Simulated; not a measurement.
C3H8OSi (`C=C[SiH](C)O`). The species carries charge 0 and has multiplicity 1.

Cartesian coordinates in Å:
```
C -0.0570 -0.2232 2.2469
C 0.5471 -0.4849 1.0906
Si 0.3388 0.5707 -0.4290
C -0.0448 -0.5161 -1.8961
O -0.8282 1.7134 -0.1774
H 0.0645 -0.8517 3.1249
H -0.6977 0.6465 2.3663
H 1.1862 -1.3667 1.0373
H 1.5766 1.3497 -0.6907
H 0.7663 -1.2307 -2.0641
H -0.1618 0.0802 -2.8039
H -0.9628 -1.0891 -1.7392
H -1.7273 1.4020 -0.0654
```

(1) List the harmonic frequencies (cm⁻¹, unscaled) at PBE0-D4/def2-TZVP. (Estimate.)

(2) Is this a minimum?

(3) Give the ideal-gas thermochemistry at 298.15 K and 1 bar (rigid rotor, harmonic oscillator; point group C1, symmetry number 1).

(4) Rotational constants (cm⁻¹)?

## Answers

(1) The calculation gave: 82, 157, 162, 187, 237, 266, 402, 500, 629, 685, 727, 755, 819, 881, 891, 918, 1003, 1017, 1050, 1274, 1292, 1440, 1447, 1448, 1670, 2220, 3045, 3122, 3125, 3135, 3136, 3211, 3922.

(2) Yes, all 33 modes are real.

(3) Zero-point energy 268.3 kJ/mol; H(298) − E = 291.2 kJ/mol; entropy 353.5 J/(mol·K), of which translation 164.7, rotation 111.2, vibration 77.5; G(298) − E = 185.8 kJ/mol. Modes under 100 cm⁻¹ are hindered rotations or soft bends, so the harmonic entropy is rough.

(4) 0.1906, 0.09695, 0.07307.

Wall-clock times of runs on this molecule (13 atoms): PBE0-D4/def2-TZVP relaxation, 52 s; PBE0-D4/def2-TZVP vibrational analysis, 5.1 min. They ran on 4 threads (processor not recorded). The program was a development build.
